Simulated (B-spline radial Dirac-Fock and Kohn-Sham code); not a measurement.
## Elastic scattering of 190 eV electrons by the free lawrencium atom

These are calculated numbers from a radial B-spline solver; the model is relativistic (Dirac) partial waves in the static field of the Dirac-Fock atom with Furness-McCarthy exchange, without polarisation or absorption potentials. Below a few hundred eV the neglected polarisation potential matters, most of all at small angles.

Input file task.json (cfg lists n, l and occupation; rrms is the nuclear radius in fm):

```json
{"items": [{
  "Z": 103,
  "q": 0,
  "cfg": [[1, 0, 2], [2, 0, 2], [2, 1, 6], [3, 0, 2], [3, 1, 6], [3, 2, 10], [4, 0, 2], [4, 1, 6], [4, 2, 10], [4, 3, 14], [5, 0, 2], [5, 1, 6], [5, 2, 10], [5, 3, 14], [6, 0, 2], [6, 1, 6], [7, 0, 2], [7, 1, 1]],
  "A": 266,
  "rrms": 5.9465,
  "do": "elastic",
  "energies": [[190.0, 0]],
  "theta": [0, 0.5, 1, 2, 4, 8, 12, 16, 24, 32, 45, 60, 75, 90, 105, 120, 135, 150, 165, 180]
}]}
```

Command: `python xray2_run.py task.json out`

| θ (°) | dσ/dΩ (Å²/sr) | Sherman function |
| --- | --- | --- |
| 0 | 66.1 | 0.000 |
| 0.5 | 65.7 | 0.000 |
| 1 | 64.7 | 0.000 |
| 2 | 60.9 | 0.001 |
| 4 | 48.1 | 0.001 |
| 8 | 20.8 | 0.002 |
| 12 | 6.55 | -0.003 |
| 16 | 1.82 | -0.038 |
| 24 | 0.460 | -0.155 |
| 32 | 0.446 | 0.002 |
| 45 | 0.247 | 0.341 |
| 60 | 0.0982 | 0.222 |
| 75 | 0.143 | -0.426 |
| 90 | 0.352 | -0.126 |
| 105 | 0.130 | 0.041 |
| 120 | 0.0769 | 0.201 |
| 135 | 0.218 | 0.011 |
| 150 | 0.0280 | -0.361 |
| 165 | 0.605 | -0.022 |
| 180 | 1.30 | 0.000 |

The total elastic cross section is 6.34 Å², the first transport cross section 2.50 Å² and the second, weighted with (3/2) sin²θ, 2.46 Å². The mean deflection is ⟨1 − cos θ⟩ = 0.395, and 19 % of the collisions scatter beyond 90°.

On this grid of angles the cross section has minima near 60°, 120°, 150°, from interference among the few low partial waves with large phase shifts.
